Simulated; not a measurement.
Relaxation path of C3H9B2 (drawn as BC(B)([CH2])C). Level of theory: PBE-D3(BJ)/def2-TZVP, unrestricted.

```xyz
14

B     -0.3915     1.5814    -0.2865
C      0.0880    -0.0507     1.6087
B      1.5865    -0.0755    -0.4644
C     -0.8296    -0.9458    -0.5571
C      0.0937     0.1024     0.0853
H      0.1905     2.5214     0.1326
H     -1.3504     1.7537    -0.9563
H      0.4553    -1.0543     1.9167
H     -0.9304     0.1037     2.0284
H      2.4851    -0.2874     0.2742
H      1.8047    -0.0018    -1.6241
H     -0.8408    -0.8434    -1.6651
H     -1.8717    -0.8293    -0.1868
H     -0.4894    -1.9743    -0.3058
```
Charge 0, spin multiplicity 2.

Energy above the end point at the optimiser's evaluations (trial steps that it rejected included):

```
evaluation | kcal/mol
        1 | ############################## 49.22
        2 | ########################## 43.18
        3 | ######################### 40.63
        4 | ######################## 38.80
        5 | ###################### 35.55
        6 | ################### 31.38
        7 | ################ 25.57
        8 | ########### 17.93
        9 | ####### 12.25
       10 | ###### 10.07
       11 | ##### 8.51
       12 | ##### 7.71
       13 | ### 5.57
       14 | ## 3.02
       15 | ## 2.61
       16 | # 1.09
       17 |  0.15
       18 |  0.35
       19 |  0.01
       20 |  0.03
       21 |  0.00
       22 |  0.00
       23 |  0.00
       24 |  0.00
```

Distances along the way (Å):

| evaluation | B1–C2 | B1–B3 | B3–H6 |
|---|---|---|---|
| 1 | 2.55 | 2.59 | 3.01 |
| 5 | 2.42 | 2.28 | 2.68 |
| 10 | 1.76 | 2.10 | 2.35 |
| 14 | 1.66 | 1.94 | 1.60 |
| 19 | 1.62 | 1.83 | 1.40 |
| 24 | 1.62 | 1.84 | 1.40 |

Outcome: it rearranges (formed B1–C2, B1–B3, B3–H6); minimum (C1). Another start of this set ends 2.50 kcal/mol lower at this level (bonds 1 B–B, 4 B–C, 4 B–H, 1 C–C, 6 C–H; C1). <S²> = 0.75.
